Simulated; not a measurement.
The numbers below are computed, except where a source is named.
No XXVI, configuration [Xe] 4f14 5d9.

Level of theory: scalar-relativistic Kohn-Sham, PBE, spin-polarised, spherical densities, finite nucleus; open shells are filled with parallel spins first (spin-orbit coupling, left out, can overturn this in heavy ions); Fermi nuclear charge, rms radius 5.9 fm (estimated from 0.836 A^(1/3) + 0.57 fm) (a radial shooting solver on a logarithmic mesh with Libxc functionals).

Energy parts (eV):
part                       energy
total                  -988127.77
kinetic                1222529.35
electron-nucleus      -2506346.09
Hartree                 310513.21
exchange-correlation    -14824.24

Orbitals (lengths in bohr, moments of r in powers of bohr; r(max) is where P^2 peaks; r(90%) holds 90 % of the orbital's charge):
orbital  occ.  eigenvalue (eV)    r(max)      <r>  r(90%)      <r^2>
1s up       1        -150585.4  0.006633  0.01161  0.0218  0.0001927
1s down     1        -150585.4  0.006633  0.01161  0.0218  0.0001927
2s up       1        -29861.15   0.04084  0.04870  0.0765   0.002838
2s down     1        -29860.82   0.04084  0.04870  0.0765   0.002838
2p up       3        -23904.59   0.03613  0.04692  0.0770   0.002707
2p down     3        -23904.29   0.03613  0.04692  0.0770   0.002707
3s up       1        -8256.322    0.1166   0.1260   0.186    0.01823
3s down     1        -8256.169    0.1166   0.1260   0.186    0.01823
3p up       3        -6639.843    0.1221   0.1328   0.199    0.02049
3p down     3        -6639.679    0.1221   0.1328   0.199    0.02049
3d up       5        -5456.804    0.1004   0.1215   0.188    0.01725
3d down     5        -5456.540    0.1004   0.1215   0.188    0.01725
4s up       1        -2681.959    0.2580   0.2695   0.385    0.08196
4s down     1        -2681.652    0.2580   0.2695   0.385    0.08196
4p up       3        -2153.992    0.2809   0.2947   0.425    0.09857
4p down     3        -2153.718    0.2809   0.2947   0.424    0.09856
4d up       5        -1701.928    0.2830   0.3037   0.447     0.1059
4d down     5        -1701.601    0.2830   0.3037   0.447     0.1059
4f up       7        -1253.340    0.2404   0.2912   0.445    0.09799
4f down     7        -1253.003    0.2405   0.2911   0.444    0.09794
5s up       1        -1079.223    0.5173   0.5312   0.743     0.3146
5s down     1        -1077.956    0.5170   0.5310   0.743     0.3144
5p up       3        -898.9419    0.5754   0.5916   0.831     0.3910
5p down     3        -897.4908    0.5752   0.5915   0.831     0.3909
5d up       5        -729.3858    0.6253   0.6482   0.920     0.4722
5d down     4        -727.9030    0.6251   0.6483   0.920     0.4724

The highest occupied level is 5d down at -727.90 eV. The density falls to 0.001 e/bohr^3 at r = 1.56 bohr. Summed over all electrons, <r^2> = 10.77 bohr^2, which gives a Langevin (diamagnetic) susceptibility term of -8.53 x 10^-6 cm^3/mol. The spin density at the nucleus is -42.35 e/bohr^3 (1s -1.51, 2s -14.66, 3s 3.07, 4s 12.54, 5s -41.79). For comparison, the ionisation energy in NIST's Atomic Spectra Database is 734 eV (theoretical). In exact Kohn-Sham theory the highest level is minus the ionisation energy, but local and semilocal functionals leave it too shallow, through self-interaction and a potential that decays too fast; potentials with the right tail come closer.

Timing: the run behind this needed 0.29 s of wall time on one thread (processor not recorded).
